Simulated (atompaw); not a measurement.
**Building the PAW (atompaw) potential for Ce (Z = 58) (PBE, scalar-relativistic).**

atompaw 4.2.0.5 was run on this input:

```
Ce 58
GGA-PBE scalarrelativistic loggrid 2001 logderivrange -4 5 226
6 6 5 4 0 0
6 0 1.75
6 1 0.25
5 2 1
4 3 1
0 0 0
c
c
c
c
c
v
c
c
c
v
v
c
c
v
v
3
3.00 2.15 2.30 2.10
y
3.15
n
n
y
4.25
n
y
0.2
n
custom polynom2 7 10 vanderbiltortho besselshape
4 0.5 troulliermartins
3.00
3.00
2.05
3.00
3.00
3.00
1.10
1.10
PWSCFOUT
UPFDX 0.0125d0 UPFXMIN -7.d0 UPFZMESH 58.d0
END
```

Command:

```bash
atompaw < Ce.input > Ce.log
```

The program printed (summary file):

```
Completed calculations for Ce (AE)

 Exchange-correlation type: GGA, Perdew-Burke-Ernzerhof

 Radial integration grid is logarithmic
 r0 =   1.1590330E-04 h =   6.7223912E-03   n =      2001 rmax =   8.0000000E+01

 Scalar relativistic calculation

 AEatom converged in  38 iterations
   nz     =  58.00
   delta  =       2.033218878650E-15

 All Electron Orbital energies:
  n  l      occupancy      energy
  1  0      2.0000000E+00 -2.9599040E+03
  2  0      2.0000000E+00 -4.7393997E+02
  3  0      2.0000000E+00 -1.0207257E+02
  4  0      2.0000000E+00 -2.0671211E+01
  5  0      2.0000000E+00 -3.0048516E+00
  6  0      1.7500000E+00 -2.8744060E-01
  2  1      6.0000000E+00 -4.2444585E+02
  3  1      6.0000000E+00 -8.6334007E+01
  4  1      6.0000000E+00 -1.5534195E+01
  5  1      6.0000000E+00 -1.7282912E+00
  6  1      2.5000000E-01 -1.0936493E-01
  3  2      1.0000000E+01 -6.3985277E+01
  4  2      1.0000000E+01 -8.1420110E+00
  5  2      1.0000000E+00 -2.4202961E-01
  4  3      1.0000000E+00 -4.1689431E-01

 Total energy
   Total                    :   -17720.86879329811927

 ---
 Completed calculations for Ce (SC)

 Exchange-correlation type: GGA, Perdew-Burke-Ernzerhof

 Radial integration grid is logarithmic
 r0 =   1.1590330E-04 h =   6.7223912E-03   n =      2001 rmax =   8.0000000E+01

 Scalar relativistic calculation

 SCatom converged in   4 iterations
   nz     =  58.00
   delta  =       1.752307192086E-14

 Valence Electron Orbital energies:
  n  l      occupancy      energy
   6  0      1.7500000E+00 -2.8744060E-01
   5  1      6.0000000E+00 -1.7282912E+00
   6  1      2.5000000E-01 -1.0936493E-01
   5  2      1.0000000E+00 -2.4202961E-01
   4  3      1.0000000E+00 -4.1689431E-01

 Total energy
   Total                    :   -17720.86879329369549
   Valence                  :     -457.32446187426967

 PAW parameters:
       lmax =            3
         rc =    3.0085632617919149
        irc =         1513
   rc_shape =    2.1641992759130764
    rc_vloc =    2.3146947875658537
    rc_core =    2.1067772687205513
   Vloc: Norm-conserving Troullier-Martins with l= 4;e=   5.0000E-01
   Projector type: improved polynomial pseudization + Vanderbilt ortho.
   Bessel compensation charge shape zeroed at   2.1642E+00

 Number of basis functions     8
 No.   n  nodes  l      Energy         Cp coeff         Occ
  1    6    5    0   -0.2874406E+00  0.1624587E+02  0.1750000E+01
  2  999    6    0    0.3150000E+01  0.2080811E-01  0.0000000E+00
  3    5    3    1   -0.1728291E+01  0.5005320E+00  0.6000000E+01
  4    6    4    1   -0.1093649E+00  0.3088280E+02  0.2500000E+00
  5    5    2    2   -0.2420296E+00  0.5324019E+02  0.1000000E+01
  6  999    3    2    0.4250000E+01 -0.8980984E+00  0.0000000E+00
  7    4    0    3   -0.4168943E+00  0.1175782E+03  0.1000000E+01
  8  999    1    3    0.2000000E+00  0.2077199E+03  0.0000000E+00

 Eigenvalues of overlap operator (in the basis of projectors):
    1        9.63205541E-03
    2        3.97197882E-01
    3        4.83936581E-01
    4        1.11992901E+01
    5        4.30548225E+01
    6        2.54556940E+03
    7        2.43956898E+04
    8        8.38423070E+06

 Orbital leakage outside PAW augmentation regions
   orb  is_core?  %out_of_sphere
   1 0    T           0.00
   2 0    T           0.00
   3 0    T           0.00
   4 0    T           0.00
   5 0    T           0.89
   6 0    F          82.96
   2 1    T           0.00
   3 1    T          -0.00
   4 1    T           0.00
   5 1    F           3.79
   6 1    F          94.83
   3 2    T           0.00
   4 2    T           0.00
   5 2    F          39.21
   4 3    F           1.62

 Summary of PAW energies
   Total valence energy     :   -457.32445951234661
   Smooth energy            :     37.60188329246299
   One center               :   -494.92634280480962
   Smooth kinetic           :     22.73840068666198
   Vloc energy              :     -3.28799202199466
   Smooth exch-corr         :    -10.17074742189429
   One-center xc            :   -408.19758905818264
```

A Bessel basis up to 400 Ry misses an occupied level by 0.50 Ry, so cutoffs were not judged. Note: ghost state, extra bound levels that the all-electron valence spectrum of the same l lacks: s at -69.3 eV (other channels not judged).

The run took about 15 s on one core of a shared server CPU.
